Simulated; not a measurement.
Cartesian coordinates in Å:
```
F -1.0204 0.1708 2.6145
C -0.2531 0.0434 1.5774
C -0.1334 0.0787 0.3048
Si -0.2967 -0.0847 -1.5011
N 1.0660 -0.3277 1.4127
H -1.7130 0.1866 -1.8499
H 0.5879 0.8984 -2.1748
H 0.0912 -1.4546 -1.9209
H 1.6715 0.4891 1.5374
```

The species carries charge 0 and has multiplicity 1.

List the B3LYP/def2-TZVPP orbital energies in eV (the Gaussian-basis code of the program). (An estimate is asked.)

The program gave: Occupied: -1799.41, -673.45, -390.36, -280.71, -277.80, -143.94, -99.28, -99.24, -99.24, -35.14, -26.63, -19.16, -17.53, -15.89, -14.76, -14.15, -12.44, -11.44, -10.27, -10.06, -9.53, -9.02, -6.40. Lowest empty: -0.68, -0.39, 0.31, 1.11, 1.53, 1.64, 1.71, 2.47.

B3LYP here is the variant with VWN-RPA as its local correlation; programs differ in this.
